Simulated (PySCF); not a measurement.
The aim was a calculation of CH2NO, charge -1, singlet, at a GFN2-xTB geometry (a state made from the parent by changing its charge) with PySCF with HF/cc-pVDZ, IEF-PCM(water).

Input for PySCF:
```python
from pyscf import gto, scf, solvent

mol = gto.M(
    atom='''
N     0.892931   -0.771366   -0.061797
C    -0.274183   -0.220325    0.050898
O    -0.641863    0.971920    0.015273
H     1.605074   -0.042066   -0.204962
H    -1.075592   -1.011781    0.209966
''',
    basis='cc-pvdz',
    charge=-1,
    spin=0,
    verbose=4,
)

mf = scf.RHF(mol)
mf = mf.PCM()
mf.with_solvent.method = 'IEFPCM-SMD'
mf.with_solvent.eps = 78.3553
mf.kernel()
```

Output, abridged:

```
[INPUT]  4 H      1.605074000000  -0.042066000000  -0.204962000000 AA    3.033150269660  -0.079493219156  -0.387322045943 Bohr   0.0
[INPUT]  5 H     -1.075592000000  -1.011781000000   0.209966000000 AA   -2.032574301773  -1.911988988039   0.396778235470 Bohr   0.0

nuclear repulsion = 64.1337521119715
number of shells = 21
number of NR pGTOs = 92
number of NR cGTOs = 52
basis = cc-pvdz
ecp = {}

******** <class 'pyscf.solvent._attach_solvent.PCMRHF'> ********
method = PCMRHF
initial guess = minao
damping factor = 0
level_shift factor = 0
DIIS = <class 'pyscf.scf.diis.CDIIS'>
diis_start_cycle = 1
diis_space = 8
diis_damp = 0
SCF conv_tol = 1e-09
SCF conv_tol_grad = None
SCF max_cycles = 50
direct_scf = True
direct_scf_tol = 1e-13
******** <class 'pyscf.solvent.pcm.PCM'> (In testing) ********

WARN: PCM is an experimental feature. It is still in testing.
Features and APIs may be changed in the future.

lebedev_order = 29 (302 grids per sphere)
eps = 78.3553
frozen = False
Set gradient conv threshold to 3.16228e-05
Initial guess from minao.
Traceback (most recent call last):
  File "input.py", line 21, in <module>
  File "<string>", line 2, in kernel
  File "site-packages/pyscf/scf/hf.py", line 2099, in scf
  File "site-packages/pyscf/scf/hf.py", line 132, in kernel
  File "site-packages/pyscf/solvent/_attach_solvent.py", line 88, in get_veff
  File "site-packages/pyscf/solvent/ddcosmo.py", line 764, in kernel
  File "site-packages/pyscf/solvent/pcm.py", line 470, in _get_vind
  File "site-packages/pyscf/solvent/pcm.py", line 445, in build
RuntimeError: Unknown implicit solvent model: IEFPCM-SMD
```

Problem. Diagnose this run.

Solution. The model's name is misspelt. The program stops before any SCF cycle: `RuntimeError: Unknown implicit solvent model: IEFPCM-SMD`. Mend: 'IEF-PCM'.
```diff
 mf = mf.PCM()
-mf.with_solvent.method = 'IEFPCM-SMD'
+mf.with_solvent.method = 'IEF-PCM'
 mf.with_solvent.eps = 78.3553
```
The mended run converges to -168.44401 Eh.
